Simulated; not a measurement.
All-electron atom: Li II in 2s2 (not the ground configuration).

All-electron calculation, scalar-relativistic Kohn-Sham, PBE, spin-unpolarised, spherical densities, finite nucleus; Fermi nuclear charge, rms radius 2.444 fm. Program: a radial shooting solver on a logarithmic mesh with Libxc functionals.

Energy parts (hartree):
part                    energy
total                 -1.88703
kinetic                1.86014
electron-nucleus      -4.09950
Hartree                0.84043
exchange-correlation  -0.48810

Orbitals (lengths in bohr, moments of r in powers of bohr; r(max) is where P^2 peaks):
orbital  occ.  eigenvalue (hartree)   <r^2>  r(max)
1s          0              -3.89202  0.3154  0.3203
2s          2              -0.59214   5.430   1.820
2p          0              -0.52480   4.449   1.510

The highest occupied level is 2s at -16.113 eV. The configuration is held as typed, so some empty levels lie below it. The density falls to 0.001 e/bohr^3 at r = 3.70 bohr. The electron density at the nucleus is 1.804 e/bohr^3 (large components only).

Cost: the calculation behind this took 0.02 s on one thread (processor not recorded).
